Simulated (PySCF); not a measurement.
# Bonding in In(THT)H3

In(THT)H3, C4H11InS.
Cartesian coordinates in Å at the PBE0-D3(BJ)/def2-SVP level; atoms count from 1:
```
atom  x, y, z in Å
In1    1.1200    1.0415   -2.3568
S2     1.0007    0.9163    0.3907
C3     1.0122   -0.8999    0.6769
C4    -0.3526   -1.2361    1.2666
C5    -1.3661   -0.3456    0.5589
C6    -0.8152    1.0713    0.6224
H7     1.8487   -1.1388    1.3475
H8     1.1713   -1.3985   -0.2900
H9    -0.5751   -2.3066    1.1390
H10   -0.3560   -1.0241    2.3487
H11   -1.4657   -0.6552   -0.4935
H12   -2.3644   -0.3985    1.0204
H13   -1.2096    1.7359   -0.1589
H14   -0.9854    1.5381    1.6040
H15    2.8443    1.0351   -2.5547
H16    0.2145    2.5247   -2.4812
H17    0.2498   -0.4603   -2.5797
```

Bond orders from the PBE0/pcSseg-1 (def2-TZVP on In) density (PySCF). One conformer (not necessarily the lowest) at the PBE0-D3(BJ)/def2-SVP geometry, without solvent, vibrations or thermal averaging. Atoms past krypton carry effective core potentials; spin–orbit coupling is left out.

**Question.** Set the Mayer orders of the bonds between heavy atoms beside their lengths.

**Answer.** 
```tsv
bond	length (Å)	Mayer order
In1–S2	2.753	0.295
S2–C3	1.839	0.958
S2–C6	1.837	0.960
C3–C4	1.524	1.014
C4–C5	1.524	1.020
C5–C6	1.522	1.015
```

**Question.** And the bonds to hydrogen?

**Answer.** H–In: 0.92 to 0.94 (3 bonds); C–H: 0.92 to 0.95 (8 bonds).

**Question.** Sum the orders of all bonds at each heavy atom with more than one neighbour.

**Answer.** In1 3.092, S2 2.213, C3 3.832, C4 3.929, C5 3.916, C6 3.842. Orders between atoms that aren't bonded are not in these sums.

For a closed shell the Mayer order of atoms A and B is Σ (PS)μν (PS)νμ over the basis functions μ on A and ν on B, with P the density and S the overlap matrix.

These values come from a run that also computed NMR shieldings. Time: 54 s wall (grids of density and orbitals included); peak memory 1.1 GiB. Hardware: one thread, Arm Neoverse V1 (aarch64), no GPU, on a shared host.
